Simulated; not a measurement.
Values are calculated unless marked as measured or tabulated.
Species: the mendelevium ion Md3+. Configuration: [Rn] 5f11.5 7s0.5 (fractional occupations, a model configuration).

Code: a radial shooting solver on a logarithmic mesh with Libxc functionals. Model: non-relativistic Kohn-Sham, r2SCAN, spin-polarised, spherical densities, point nucleus; open shells are filled with parallel spins first (spin-orbit coupling, left out, can overturn this in heavy ions); meta-GGA in the generalised Kohn-Sham scheme; relativity is left out, which matters for an element this heavy.

Energy parts (eV):
part                       energy
total                  -871692.41
kinetic                 871534.28
electron-nucleus      -2065582.15
Hartree                 336166.02
exchange-correlation    -13810.57

Orbitals (lengths in bohr, moments of r in powers of bohr; <r^-3> diverges for s and p1/2; r(max) is where P^2 peaks; r(90%) holds 90 % of the orbital's charge):
orbital	occ.	eigenvalue (eV)	r(max)	<r^2>	r(90%)	<r^-3>
1s up	1	-122087.9	0.009939	0.0002991	0.0266	-
1s down	1	-122087.9	0.009939	0.0002991	0.0266	-
2s up	1	-21638.23	0.05362	0.004559	0.0955	-
2s down	1	-21638.20	0.05362	0.004559	0.0955	-
2p up	3	-20995.47	0.04147	0.003340	0.0847	37660
2p down	3	-20995.45	0.04147	0.003340	0.0847	37660
3s up	1	-5654.062	0.1440	0.02706	0.224	-
3s down	1	-5653.212	0.1440	0.02706	0.224	-
3p up	3	-5333.799	0.1347	0.02458	0.217	8714
3p down	3	-5333.034	0.1347	0.02458	0.217	8715
3d up	5	-4735.985	0.1047	0.01845	0.194	1599
3d down	5	-4735.449	0.1047	0.01845	0.194	1599
4s up	1	-1523.240	0.3100	0.1173	0.459	-
4s down	1	-1523.122	0.3100	0.1173	0.458	-
4p up	3	-1369.698	0.3060	0.1167	0.461	2364
4p down	3	-1369.538	0.3060	0.1166	0.461	2364
4d up	5	-1082.599	0.2925	0.1132	0.462	403.4
4d down	5	-1082.326	0.2925	0.1132	0.461	403.3
4f up	7	-682.2910	0.2441	0.1009	0.451	109.2
4f down	7	-681.7249	0.2442	0.1009	0.450	109.2
5s up	1	-361.6827	0.6231	0.4744	0.916	-
5s down	1	-359.4319	0.6226	0.4735	0.915	-
5p up	3	-298.3299	0.6374	0.5091	0.955	599.7
5p down	3	-296.0052	0.6367	0.5081	0.954	601.8
5d up	5	-185.5022	0.6708	0.6063	1.06	88.31
5d down	5	-183.0639	0.6699	0.6058	1.06	88.62
5f up	7	-50.6026	0.7650	1.062	1.47	14.77
5f down	4.5	-48.2864	0.7649	1.080	1.48	14.68
6s up	1	-72.2541	1.323	2.331	2.05	-
6s down	1	-71.1758	1.331	2.373	2.07	-
6p up	3	-53.8552	1.434	2.863	2.29	96.09
6p down	3	-53.0394	1.444	2.899	2.30	92.96
7s up	0.5	-22.1082	3.126	12.41	4.69	-

The highest occupied level is 7s up at -22.108 eV. The spin density at the nucleus is 11.31 e/bohr^3 (1s 0.04, 2s -0.20, 3s -0.95, 4s 0.40, 5s -2.26, 6s 3.99, 7s 10.29). Virial ratio -V/T = 2.00018. Spin moment in Bohr magnetons: 3. The electron density at the nucleus is 7.459e+05 e/bohr^3.

Timing: the calculation behind this took 0.29 s on one thread (processor not recorded).
